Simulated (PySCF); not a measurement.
Isomers of C4H9N3Si, mass 127.057 u with the commonest isotopes. Method: PBE0/def2-SVPD in PySCF (dipole) on a GFN2-xTB geometry, gas phase. One conformer each, none proved a minimum here; rigid rotors.

Task: Order these by out-of-plane moment Σ m c² = (Ia + Ib − Ic)/2, largest first.
A. `[CH3:1][SiH:2]([CH3:3])[n:4]1[cH:5][cH:6][n:7][n:8]1` with C1–Si2–N4–C5 -123°
B. `[CH3:1][NH:2][SiH2:3][n:4]1[cH:5][cH:6][n:7][cH:8]1` with C1–N2–Si3–N4 -53°, N2–Si3–N4–C5 147°
C. `[CH2:1]=[N:2][Si@:3]([CH3:4])([NH2:5])[CH2:6][C:7]#[N:8]` with C1–N2–Si3–C4 -16°, N2–Si3–N5–H 84° and -51°, N2–Si3–C6–C7 -63°

Result: C (86.10 u·Å²), A (65.69 u·Å²), B (32.09 u·Å²).

Task: Order these by rotational constant B, largest first.
A. `[CH3:1][SiH:2]([CH3:3])[n:4]1[cH:5][cH:6][n:7][n:8]1` with C1–Si2–N4–C5 -123°
B. `[CH2:1]=[N:2][Si@:3]([CH3:4])([NH2:5])[CH2:6][C:7]#[N:8]` with C1–N2–Si3–C4 -16°, N2–Si3–N5–H 84° and -51°, N2–Si3–C6–C7 -63°
C. `[CH3:1][NH:2][SiH2:3][n:4]1[cH:5][cH:6][n:7][cH:8]1` with C1–N2–Si3–N4 -53°, N2–Si3–N4–C5 147°

Result: B (1370 MHz), C (1180 MHz), A (1141 MHz).

Task: Order these by rotational constant C, largest first.
A. `[CH2:1]=[N:2][Si@:3]([CH3:4])([NH2:5])[CH2:6][C:7]#[N:8]` with C1–N2–Si3–C4 -16°, N2–Si3–N5–H 84° and -51°, N2–Si3–C6–C7 -63°
B. `[CH3:1][NH:2][SiH2:3][n:4]1[cH:5][cH:6][n:7][cH:8]1` with C1–N2–Si3–N4 -53°, N2–Si3–N4–C5 147°
C. `[CH3:1][SiH:2]([CH3:3])[n:4]1[cH:5][cH:6][n:7][n:8]1` with C1–Si2–N4–C5 -123°

Result: A (1128 MHz), C (1097 MHz), B (1000 MHz).

```csv
SMILES,point group,Ia (u·Å²),Ib (u·Å²),Ic (u·Å²),κ,μa (D),μb (D),μc (D)
C=N[Si@](C)(N)CC#N,C1,251.26,368.85,447.91,-0.45,4.15,0.19,0.19
CN[SiH2]n1ccnc1,C1,141.14,428.18,505.14,-0.86,3.93,1.57,0.82
C[SiH](C)n1ccnn1,near Cs,148.87,443.07,460.56,-0.96,2.65,0.75,3.09
```

Cost: 3 timed runs behind this (TDDFT PBE0/def2-SVPD; inputs of 17 atoms) took 34 s to 2.4 min of wall time each, on one thread of Arm Neoverse V1 or Arm Neoverse V2 (where recorded). Some hosts were shared, so the times are rough.
